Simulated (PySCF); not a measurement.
H₃O₄Si, SMILES [O][Si](O)(O)O (connectivity only; charge and spin as stated), charge -1, multiplicity 1. Atoms are numbered in the order given.

```xyz
8

O      0.0000     0.0000     1.6904
Si     0.0000     0.0000     0.1114
O      0.3748    -1.4937    -0.6307
O     -1.4810     0.4223    -0.6307
O      1.1062     1.0714    -0.6307
H      0.2070    -2.1854     0.0180
H     -1.9961     0.9134     0.0180
H      1.7891     1.2720     0.0180
```
Charge -1, spin multiplicity 1.

Coordinates come from a r2SCAN-D4/def2-SVPD optimisation. The multiplicity is an assumed one; other spin states were not compared. The isomer is the one that the SMILES or the coordinates give; other isomers of the formula were not compared. One conformer was computed; it need not be the lowest.

These are PySCF with HF/def2-SVPD values and carry that method's errors.

Mulliken values depend strongly on the basis, most of all with diffuse functions as here. ESP charges are fitted to the potential on shells at 1.4 to 2.0 van der Waals radii. Atomic charges (e):

```csv
atom,IAO,meta-Löwdin,ESP fit,Mulliken
O1,-1.15,-1.11,-1.09,-1.34
Si2,1.76,1.66,1.37,2.56
O3,-0.88,-0.83,-0.79,-0.99
O4,-0.88,-0.83,-0.79,-0.99
O5,-0.88,-0.83,-0.80,-0.99
H6,0.35,0.32,0.37,0.25
H7,0.35,0.32,0.37,0.25
H8,0.35,0.32,0.37,0.25
```
